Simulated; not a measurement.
Values are calculated unless marked as measured or tabulated.
Fr4+, configuration [Xe] 4f14 5d10 6s1.5 6p3.5 (fractional occupations, a model configuration).

Code: a radial shooting solver on a logarithmic mesh with Libxc functionals. Model: scalar-relativistic Kohn-Sham, BP86, spin-polarised, spherical densities, finite nucleus; open shells are filled with parallel spins first (spin-orbit coupling, left out, can overturn this in heavy ions); Fermi nuclear charge, rms radius 5.6951 fm.

Energy parts (Ry):
part                        energy
total                  -48493.9747
kinetic                 55782.2245
electron-nucleus      -121511.4705
Hartree                 18093.2397
exchange-correlation     -857.9684

Orbitals (lengths in bohr, moments of r in powers of bohr; r(90%) holds 90 % of the orbital's charge):
orbital  occ.  eigenvalue (Ry)  r(90%)       <r^4>
1s up       1        -7449.974  0.0273   2.624e-07
1s down     1        -7449.966  0.0273   2.624e-07
2s up       1        -1365.545  0.0970  0.00003690
2s down     1        -1365.542  0.0970  0.00003690
2p up       3        -1155.399  0.0934  0.00003193
2p down     3        -1155.393  0.0934  0.00003193
3s up       1        -339.1845   0.236    0.001310
3s down     1        -339.1796   0.236    0.001310
3p up       3        -279.9212   0.245    0.001506
3p down     3        -279.9159   0.245    0.001506
3d up       5        -223.8849   0.230    0.001158
3d down     5        -223.8798   0.230    0.001158
4s up       1        -84.38634   0.501     0.02745
4s down     1        -84.37816   0.501     0.02745
4p up       3        -64.97783   0.542     0.03736
4p down     3        -64.96911   0.542     0.03734
4d up       5        -43.90068   0.580     0.04833
4d down     5        -43.89095   0.580     0.04831
4f up       7        -21.02682   0.621     0.06410
4f down     7        -21.01635   0.621     0.06403
5s up       1        -19.34106    1.06      0.5575
5s down     1        -19.31940    1.06      0.5563
5p up       3        -13.59902    1.21      0.9368
5p down     3        -13.57566    1.21      0.9283
5d up       5         -7.26393    1.51       2.244
5d down     5         -7.21878    1.50       2.165
5f up       0         -2.09294    2.91       29.73
5f down     0         -1.94942    2.95       31.66
6s up       1         -4.96861    2.37       13.82
6s down   0.5         -4.79452    2.37       13.70
6p up       3         -3.59937    2.82       27.60
6p down   0.5         -3.41003    2.86       28.80
6d up       0         -2.13845    3.79       88.74
6d down     0         -1.99653    3.95       103.8
7s up       0         -1.97107    4.72       218.0
7s down     0         -1.90130    4.84       240.9
7p up       0         -1.53672    5.64       444.7

The highest occupied level is 6p down at -46.396 eV. The density falls to 0.001 e/bohr^3 at r = 3.58 bohr. Summed over all electrons, <r^2> = 44.37 bohr^2, which gives a Langevin (diamagnetic) susceptibility term of -35.1 x 10^-6 cm^3/mol.

Timing: the calculation behind this took 0.43 s on one thread (processor not recorded).
